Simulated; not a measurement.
Ionisation ladder of hassium, from Hs I to Hs XVII. Each ion is in the ground configuration listed by NIST, and IE = E(next ion) - E(this ion). Calculated with a radial shooting solver on a logarithmic mesh with Libxc functionals: non-relativistic Kohn-Sham, PBE, spin-polarised, spherical densities, point nucleus; open shells are filled with parallel spins first (spin-orbit coupling, left out, can overturn this in heavy ions); relativity is left out, which matters for an element this heavy.

species,configuration,E (hartree),"IE, Delta-SCF (eV)",-e(HOMO) (eV),HOMO,<r> HOMO (bohr),"IE, NIST (eV)",kind,error (eV)
Hs I,[Rn] 5f14 6d6 7s2,-37559.2500,11.317,4.089,7s down,3.79,7.6,semi-emp.,+3.717
Hs II,[Rn] 5f14 6d5 7s2,-37558.8341,13.631,10.776,7s down,3.35,18.2,semi-emp.,-4.569
Hs III,[Rn] 5f14 6d5 7s1,-37558.3332,32.379,18.945,7s up,3.02,29.3,semi-emp.,+3.079
Hs IV,[Rn] 5f14 6d4 7s1,-37557.1432,31.243,27.550,7s up,2.83,37.7,semi-emp.,-6.457
Hs V,[Rn] 5f14 6d4,-37555.9951,53.417,47.216,6d up,1.72,51.2,semi-emp.,+2.217
Hs VI,[Rn] 5f14 6d3,-37554.0320,66.181,59.713,6d up,1.66,64.0,semi-emp.,+2.181
Hs VII,[Rn] 5f14 6d2,-37551.5999,79.423,72.729,6d up,1.62,78.1,semi-emp.,+1.323
Hs VIII,[Rn] 5f14 6d1,-37548.6812,93.071,86.186,6d up,1.58,91.7,semi-emp.,+1.371
Hs IX,[Rn] 5f14,-37545.2609,176.70,139.43,6p,1.31,160,theory,+16.8
Hs X,[Rn] 5f13,-37538.7671,201.79,158.56,6p down,1.28,174,theory,+27.9
Hs XI,[Rn] 5f12,-37531.3514,227.63,178.26,6p down,1.25,206,theory,+21.5
Hs XII,[Rn] 5f11,-37522.9863,254.16,198.51,6p down,1.22,227,theory,+27.2
Hs XIII,[Rn] 5f10,-37513.6461,281.36,219.28,6p down,1.20,258,theory,+23.4
Hs XIV,[Rn] 5f9,-37503.3065,309.18,240.55,6p down,1.18,285,theory,+24.2
Hs XV,[Rn] 5f8,-37491.9442,337.61,262.31,6p down,1.16,314,theory,+23.6
Hs XVI,[Rn] 5f7,-37479.5373,373.83,284.53,6p down,1.14,351,theory,+22.8
Hs XVII,[Rn] 5f6,-37465.7993,403.89,307.63,6p down,1.12,371,theory,+32.9

Reference values: NIST Atomic Spectra Database (exp. = measured, semi-emp. = semi-empirical, theory = theoretical value adopted there). The ionisation energy per charge of the ion left behind rises most, in proportion, at Hs IX ([Rn] 5f14), from 11.634 to 19.634 eV. Against the entries that are not theoretical the mean signed error is +3.5 % and the largest +48.9 %. Relativity is left out here, which matters for elements this heavy. Open shells are spherical and high-spin; term and fine-structure splittings are not resolved. Where the value falls from one ion to the next, the NIST configurations are not the lowest of this model.

Run times: 18 timed runs behind this took 0.23 to 0.27 s of wall time each (median 0.25 s), on one thread (processor not recorded).
